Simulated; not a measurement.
`[NH2][Sn]([F])([F])[Cl]` + HCl → `[NH2][Sn]([F])([Cl])[Cl]` + H–F at 600 K and 1 bar (ligand exchange at the Sn–F bond).

Isolated molecules relaxed with PBE0-D4/def2-TZVP; ΔE leaves out vibrations. CCSD(T)/CBS is the MP2 limit (def2-TZVPP, def2-QZVPP) plus CCSD(T) − MP2 in def2-TZVPP, frozen cores. This one scheme is used for every species. Elements past krypton have def2 core potentials. For Sn outer-core shells are correlated without core-valence functions, which leaves a few kJ/mol of doubt a bond. Each species was taken in one conformer, which may not be the lowest.

```csv
species,CCSD(T)/CBS energy (Eh),H − E (kJ/mol),S (J/(mol·K))
`[NH2][Sn]([F])([F])[Cl]`,-929.42065,138.7,461.5
HCl,-460.38127,35.4,207.2
`[NH2][Sn]([F])([Cl])[Cl]`,-1289.42050,138.0,474.5
H–F,-100.39570,42.3,194.0
```

H − E and S are ideal-gas, rigid-rotor, harmonic terms from PBE0-D4/def2-TZVP, for one conformer and one mirror image of each species. 1 Eh = 2625.50 kJ/mol, R = 8.31446 J/(mol·K).

Q: By hand: ΔE, ΔH, ΔS and ΔG.

A: ΔE = (-1289.42050) + (-100.39570) − (-929.42065) − (-460.38127) = -0.01428 Eh = -37.5 kJ/mol. Δ(H − E) = 138.0 + 42.3 − 138.7 − 35.4 = 6.2, so ΔH = -31.3 kJ/mol. ΔS = 474.5 + 194.0 − 461.5 − 207.2 = -0.2 J/(mol·K). ΔG = -31.3 − 600 × (-0.2)/1000 = -31.2 kJ/mol.

Q: By hand: the equilibrium constant, and the temperature at which ΔG would vanish if ΔH and ΔS stayed fixed.

A: log₁₀ K = −ΔG/(RT ln 10) = 2.7. ΔG = 0 at ΔH/ΔS = 156500 K, far beyond where these terms or the molecules hold.

The number of gas molecules stays the same, so ΔS is small and ΔH decides. A doubt of 5 kJ/mol in ΔE shifts log₁₀ K by 0.4 here. Other conformers and mirror images would add mixing entropy, several J/(mol·K) or more a flexible species. Modes under 60 cm⁻¹, often nearly free rotors, make the harmonic entropy too high. These are equilibria of isolated gas molecules and say nothing of rates. Largest T1 diagnostic: 0.013 (customary marks: 0.02 for closed shells, 0.045 for open ones).

Wall-clock times of runs on species here (2 to 7 atoms): CCSD(T)/def2-QZVPP single point (2 runs), 0.75 to 0.95 s each on 2 threads; MP2/def2-QZVPP single point (2 runs), 11 to 17 s each on 4 threads; PBE0-D4/def2-TZVP relaxation (4 runs), 0.65 s to 2.3 min each on 2 to 4 threads; CCSD(T)/def2-TZVPP single point (4 runs), 0.25 s to 3.5 min each on 2 to 4 threads. They ran on Arm Neoverse V1 or Arm Neoverse V2 (where recorded). Some hosts were shared, so the times are rough. The program was a development build.
